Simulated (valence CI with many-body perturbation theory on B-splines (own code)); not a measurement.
**Md69+ in brief**

Calculated by configuration interaction combined with many-body perturbation theory (CI+MBPT): four valence electrons over a frozen Dirac-Fock core [Ar] 3d10, a basis of 9 s, 9 p, 8 d, 6 f, 3 g, 1 h functions for each j, with the one-electron correlation potential Σ1, the two-electron term Σ2, the three-electron term Σ3, Breit, model QED; selected CI, second order for the rest, scaled by the run's own slope (own B-spline code, finite nucleus).

The last digits are not significant, and no measured levels were compared; by estimate large intervals hold to a few tenths of a per cent, small ones and those within an open d or f shell to about a per cent.

Levels are named by their leading jj configuration (3d3/2^4 stands for four electrons in 3d with j = 3/2), which in mixed levels can hold well under half, so a name can repeat and another be missing.

Rates and lifetimes use the calculated energies. Strong lines usually hold to 10 to 20 %, long lifetimes can be off by a factor of two.

Question: What is the ground level?

Answer: (4s^2 4p1/2^2) J=0, composition 68 % 4s2 4p2 3P + 32 % 4s2 4p2 1S.

Question: What are the static dipole polarisabilities of the lowest levels?

Answer: (4s^2 4p1/2^2) J=0 0.00417 bohr³, of which the core gives 0.000443.

Question: Where does the other parity begin?

Answer: At (4s 4p1/2^2 4p3/2) J=2, 692.3 eV.

Question: How well does LS coupling describe the low levels?

Answer: Among the lowest 20 levels the leading LS term, summed over configurations, holds 54 % on average. For single configurations the figures are 53 % in LS and 99 % in jj coupling. Terms mix most in the J = 2 level at 1072.2 eV, where the leading one holds 26 %.

Question: Name the longest-lived excited levels whose lifetime is computed, and their main decay.

Answer: (4s^2 4p1/2 4p3/2) J=2 at 522.8 eV lives 8.31 ns, mostly by E2 to (4s^2 4p1/2^2) J=0; (4s^2 4p1/2 4p3/2) J=1 at 516.5 eV lives 1.26 ns, mostly by M1 to (4s^2 4p1/2^2) J=0.

The run behind this took 41 s of wall time on one thread of Arm Neoverse V2. The host was shared with other jobs, which can slow a run.
